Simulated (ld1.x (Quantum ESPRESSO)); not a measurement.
## Cutoff test, hydrogen, ultrasoft

| Property | Result |
| --- | --- |
| Element | H |
| Generator | ld1.x (Quantum ESPRESSO) 7.5 |
| Type | ultrasoft |
| Functional | PBE |
| Relativity | non-relativistic |
| Frozen core | none |
| Valence charge | 1 |
| Reference configuration | 1s1 |
| Partial waves | 1s (bound): rcut 1.00, rcutus 1.40 bohr; 1s channel at 0.6 Ry: rcut 1.00, rcutus 1.40 bohr; 2p channel at -0.05 Ry: rcut 0.85, rcutus 1.15 bohr; 2p channel at 1.4 Ry: rcut 0.85, rcutus 1.15 bohr |
| Local potential | all-electron potential smoothed inside 1.30 bohr (lloc = -1) |
| Core correction | none |
| Augmentation charge | built from norm-conserving waves at rcut, not smoothed further |

The pseudo-atom Hamiltonian at the reference potential is diagonalised in spherical Bessel functions j_l(qr) that vanish at 20 bohr, with q² up to the cutoff. All-electron valence levels (Ry): 1s -0.4772.

**Question.** How do the lowest levels (Ry) of each channel move with the cutoff, and are there ghosts?

**Answer.**

```
cutoff (Ry)     s #1    s #2    p #1    p #2    d #1    d #2    f #1  Σ f·Δε (mRy)
          8  -0.4526  0.0112  0.0294  0.1001  0.0773  0.1847  0.1194          24.6
         10  -0.4632  0.0106  0.0294  0.1001  0.0773  0.1847  0.1194          13.9
         12  -0.4697  0.0103  0.0294  0.1001  0.0773  0.1847  0.1194           7.5
         15  -0.4735  0.0101  0.0294  0.1000  0.0773  0.1847  0.1194           3.7
         18  -0.4761  0.0100  0.0294  0.1000  0.0773  0.1847  0.1194           1.1
         21  -0.4768  0.0099  0.0294  0.1000  0.0773  0.1847  0.1194           0.4
         25  -0.4770  0.0099  0.0294  0.1000  0.0773  0.1847  0.1194           0.1
         30  -0.4772  0.0099  0.0294  0.1000  0.0773  0.1847  0.1194           0.0
        400  -0.4772  0.0099  0.0294  0.1000  0.0773  0.1847  0.1194           0.0
```

Result: no extra level below or beside the all-electron valence levels (s, p, d, f tested); 10 mRy is reached at 12 Ry and 1 mRy at 21 Ry.

Run time: the calculation behind this needed 0.34 s on one thread (processor not recorded).
